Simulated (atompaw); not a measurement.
## Pseudopotential generation for erbium: PAW (atompaw), LDA (PW92), scalar-relativistic.

- Element: erbium
- Generator: atompaw 4.2.0.5
- Type: PAW
- Functional: LDA (PW92)
- Relativity: scalar-relativistic
- Frozen core: [Kr] 4d10
- Valence charge: 22
- Reference configuration: 4f12 5s2 5p6 5d0 6s2 6p0
- Partial waves: 5s (bound): rc 1.60 bohr; 6s (bound): rc 2.40 bohr; 5p (bound): rc 2.40 bohr; 6p (bound, empty): rc 2.20 bohr; 5d (bound, empty): rc 2.40 bohr; 5d channel at 0.35 Ry: rc 0.70 bohr; 4f (bound): rc 1.25 bohr; 4f channel at 0.05 Ry: rc 1.25 bohr
- Local potential: troulliermartins scheme with l = 4 at -0.5 Ry, radius 1.90 bohr
- Core correction: smooth core density matched at 1.55 bohr
- Augmentation charge: besselshape compensation charge, radius 2.30 bohr; PAW radius 2.40 bohr; waves and projectors: custom rrkj vanderbiltortho

All-electron outer shells of the reference configuration (LDA (PW92), scalar-relativistic, ld1.x):

```csv
shell,level (eV),outermost node (bohr),outermost maximum (bohr)
4p,-313.93,0.27,0.49
4d,-165.20,0.25,0.51
5s,-52.02,0.60,1.11
5p,-26.53,0.65,1.28
6s,-3.99,1.52,3.30
4f,-3.36,–,0.51
6p,-1.18,1.87,4.74
5d,-1.08,0.73,2.13
```

(1) Does this generation succeed?

Results:

(1) No. atompaw 4.2.0.5 stopped with "atompaw: The overlap operator has at least one negative eigenvalue!": the overlap operator built from these waves and projectors is not positive definite.

Cost: the atompaw run behind this lasted 44 s of wall time on one thread (processor not recorded).
